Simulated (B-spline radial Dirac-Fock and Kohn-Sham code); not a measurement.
ΔSCF core binding energies without Breit or QED terms, calculated with an atomic code on a B-spline grid.

A sound run for mendelevium as Md⁷⁺, [Rn] 5f8: The ground state converged in 10 iterations, with total energy -35781.38209 Ha, virial ratio 1.77189 and highest orbital energy -119.63 eV. ΔSCF binding energies: K (1s) 146673.1 eV, L3 (2p3/2) 21561.2 eV, M5 (3d5/2) 4754.5 eV.

A second run, with one unsound setting: The ground state converged in 10 iterations, with total energy -35781.07404 Ha, virial ratio 1.77189 and highest orbital energy -119.64 eV. ΔSCF binding energies: K (1s) 146673.2 eV, L3 (2p3/2) 21561.4 eV, M5 (3d5/2) 4754.8 eV.

```
iter   energy (Ha)        error
   1   -35748.46731197  5.30e+00
   2   -35773.12432435  8.52e-01
   3   -35780.44787260  2.49e-01
   4   -35781.00894907  8.57e-02
   5   -35781.06605065  2.85e-02
   6   -35781.07312322  8.60e-03
   7   -35781.07403462  5.44e-04
   8   -35781.07403901  1.88e-04
   9   -35781.07403939  5.43e-06
  10   -35781.07403939  7.27e-07
```

Question: Which fault fits the second run best?
A. functional not served
B. overfilled shell
C. spline order too low
D. speed of light below Z

Answer: C. The input had order = 4: order is too low for an accurate radial basis.
